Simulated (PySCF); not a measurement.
# Electron correlation in Ra (radium, neutral)

[Rn] 6d1 7s1, high-spin 3D determinant (an excited configuration). All numbers are calculated (PySCF 2.14, the spin-free X2C one-electron Hamiltonian (Gaussian nucleus), in aug-cc-pVTZ-X2C). Frozen: [Rn]; 2 electrons correlated.

With two correlated electrons CCSD is exact within the correlated space (frozen core and kept virtual orbitals).

```json
{"level": "CCSD", "correlation energy (mhartree)": "-6.05"}
```

Diagnostics: T1 = 0.0014, D1 = 0.0022, largest double amplitude 0.033.

Is a single reference adequate?

Yes, within this model without spin-orbit coupling: T1 lies below 0.03 and no double amplitude reaches 0.07.
